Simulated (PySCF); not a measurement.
Geometry (Å), X unknown:
```json
{"atom": "X1", "x": "0.14", "y": "-0.08", "z": "-1.28"}
{"atom": "N2", "x": "0.01", "y": "0.02", "z": "0.39"}
{"atom": "C3", "x": "-0.15", "y": "0.09", "z": "1.79"}
{"atom": "H4", "x": "-1.21", "y": "0.26", "z": "2.04"}
{"atom": "H5", "x": "0.18", "y": "-0.86", "z": "2.26"}
{"atom": "H6", "x": "0.45", "y": "0.92", "z": "2.21"}
{"atom": "Cl7", "x": "2.48", "y": "-0.09", "z": "-1.70"}
{"atom": "Cl8", "x": "0.17", "y": "2.19", "z": "-1.98"}
{"atom": "Cl9", "x": "-2.12", "y": "-0.11", "z": "-2.00"}
{"atom": "Cl10", "x": "0.18", "y": "-2.41", "z": "-1.72"}
```

Total charge -1, multiplicity 2, PBE0-D3(BJ)/def2-SVP geometry.

g tensor, PBE0, dyall-v2z on X and pcH-1 elsewhere, two-component X2C with screened spin–orbit coupling, gas phase (PySCF). g = 1.965, 1.966, 1.974.

Problem. What is X, and roughly how large is its isotropic hyperfine coupling?

Solution. X is molybdenum (Mo); A(iso) of 95Mo at X1 is 124 MHz. The species is SMILES C[N]=[Mo-]([Cl])([Cl])([Cl])[Cl], [CH₃Cl₄MoN]-.

Timing: the PySCF run behind this (10 atoms in its input) needed 17 min (wall time) on one thread of Arm Neoverse V1, with a peak memory of 1.9 GiB. The host was shared with other jobs.
